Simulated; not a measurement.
System: selenium atom, Se, net charge 0, triplet state.

Wanted: electron affinity to the doublet, in eV. Terms: each state is the SCF solution reached for its charge and spin; spin-orbit terms left out; non-relativistic; UHF or UKS for open shells; 6-31G* and kin with 6d, 5d where marked. Anions need diffuse functions, which STO-3G, LANL2DZ, def2-SVP, cc-pVDZ and Pople sets without + lack.

```tsv
species	coefficient	E at B3LYP/6-31G*, Eh	E at B3LYP/def2-TZVPD, Eh
charge -1, doublet	-1	-2401.30131	-2401.60699
charge 0, triplet	+1	-2401.23478	-2401.52609
```

Measured values: pymatgen's periodic table; they hold spin-orbit and core effects.  Value to compare with, the measured value: 2.02 eV. 1 Eh = 27.2114 eV.

Task: Compute it at each level from the table, and compare with the measured value.

Result: 
- B3LYP/6-31G*: the sum of coefficient times E is 0.06653 Eh, or 1.810 eV. Result: 1.81 eV. Its error against the measured value is -0.21 eV.
- B3LYP/def2-TZVPD: the sum of coefficient times E is 0.08090 Eh, or 2.201 eV. Result: 2.20 eV. Its error against the measured value is 0.18 eV.

The program is a quantum-chemistry and plane-wave code.
